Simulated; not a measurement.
One change: `Cl[SiH]1CN1` becomes `P[SiH]1CN1`.

PBE0-D4/def2-TZVP geometries, multiplicity 1. Each molecule was computed in one conformer, which needn't be the lowest.

```
                                        property  `Cl[SiH]1CN1`
  size of the dipole moment (PBE/def2-TZVPP) / D           0.59
               LUMO energy (PBE/def2-TZVPP) / eV          -0.76
             HOMO energy (B3LYP/def2-TZVPP) / eV          -6.83
              LUMO energy (PBE0/def2-TZVPP) / eV           0.08
size of the dipole moment (B3LYP/def2-TZVPP) / D           0.48
             HOMO–LUMO gap (PBE/def2-TZVPP) / eV           5.00
```

(1) Give the same properties after the change, and the shifts. (Estimate.)

## Answers

(1) The program gave:
| property | `P[SiH]1CN1` | shift |
| --- | --- | --- |
| size of the dipole moment (PBE/def2-TZVPP) / D | 0.98 | 0.39 |
| LUMO energy (PBE/def2-TZVPP) / eV | -0.90 | -0.14 |
| HOMO energy (B3LYP/def2-TZVPP) / eV | -6.50 | 0.33 |
| LUMO energy (PBE0/def2-TZVPP) / eV | -0.07 | -0.15 |
| size of the dipole moment (B3LYP/def2-TZVPP) / D | 0.98 | 0.50 |
| HOMO–LUMO gap (PBE/def2-TZVPP) / eV | 4.59 | -0.41 |

With PBE0 the HOMO rises by 0.33 eV and the LUMO falls by 0.15 eV, so the gap narrows by about 0.48 eV. PBE moves the HOMO by 0.28 eV and ωB97M-V by 0.37 eV. The zero-point energy changes by 42.2 kJ/mol with +6 modes. Dipoles are sizes alone; their direction can turn.

B3LYP here is the variant with VWN-RPA as its local correlation; programs differ in this.

Positive LUMOs are unbound, so they and the gaps depend on the basis.

Wall times of runs on species here (8 to 10 atoms): PBE0-D4/def2-TZVPP single point (2 runs), 3.6 to 4.2 s each; B97M-V/def2-TZVPP single point (2 runs), 8 to 14 s each; wB97M-V/def2-TZVPP single point (2 runs), 13 to 17 s each; PBE0-D4/def2-TZVP relaxation (2 runs), 37 to 45 s each; PBE0-D4/def2-TZVP vibrational analysis (2 runs), 2.3 to 3.3 min each. They ran on 2 threads of Arm Neoverse V1 or Intel Xeon Platinum 8259CL. The hosts were shared, so the times are rough. The program was a development build.
